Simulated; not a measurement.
Reactions of CH5ClSeSn (`C[Se][SnH2][Cl]`).

Computed with an electronic-structure code on PBE0-D4/def2-TZVP structures; ΔE is electronic, products minus reactants. CBS: MP2 limit from def2 TZ/QZ plus the TZ coupled-cluster correction, frozen cores. This one scheme is used for every species. Functionals use def2-TZVPP. Elements past krypton have def2 core potentials. For Ge, Se, Sn outer-core shells are correlated without core-valence functions, which leaves a few kJ/mol of doubt a bond. Scalar relativity is left out up to krypton. Each species was taken in one conformer, which may not be the lowest. Close contacts that the SMILES don't draw, and that count in the energies: O···B 1.75 Å in `BC(C)=O`.

```
                                                                              reaction  PBE0-D4 (kcal/mol)  PBE-D4 (kcal/mol)  ωB97M-V (kcal/mol)  MP2/CBS(def2) (kcal/mol)
`C[Se][SnH2][Cl]` + `[CH3][GeH]([F])[Cl]` → `C[Se][Ge]([CH3])([F])[Cl]` + `[Cl][SnH3]`                 3.6                3.4                 3.5                       5.9
              `C[Se][SnH2][Cl]` + `N[Si](O)(F)F` → `CO[Si](N)(F)F` + `[Cl][SnH2][SeH]`                11.6               11.9                11.1                      14.7
                            `C[Se][SnH2][Cl]` + `BC=O` → `BC(C)=O` + `[Cl][SnH2][SeH]`               -13.9              -13.1               -13.7                     -11.6
                               `C[Se][SnH2][Cl]` + `OCF` → `C[Se]C(O)F` + `[Cl][SnH3]`                30.5               29.3                29.0                      33.7
                                `C[Se][SnH2][Cl]` + NH₃ → `[NH2][SnH2][Cl]` + `C[SeH]`                19.9               19.4                18.2                      20.9
```

(1) Give the CCSD(T)/CBS values in the same order. (Best estimate.)

Largest T1 diagnostic: 0.021, for `BC=O`.

Answers

(1) Computed: 5.4, 12.6, -11.4, 31.9, 19.5 kcal/mol.

Wall-clock times of runs on species here (4 to 12 atoms): PBE-D4/def2-TZVPP single point (14 runs), 0.85 to 14 s each on 2 to 4 threads, plus one NVIDIA H100 GPU for one of the runs; PBE0-D4/def2-TZVP vibrational analysis (11 runs), 7.5 s to 2.9 min each on 2 to 4 threads. They ran on various AMD EPYC and Arm Neoverse processors (where recorded). Some hosts and some GPUs were shared, and the program was a development build.
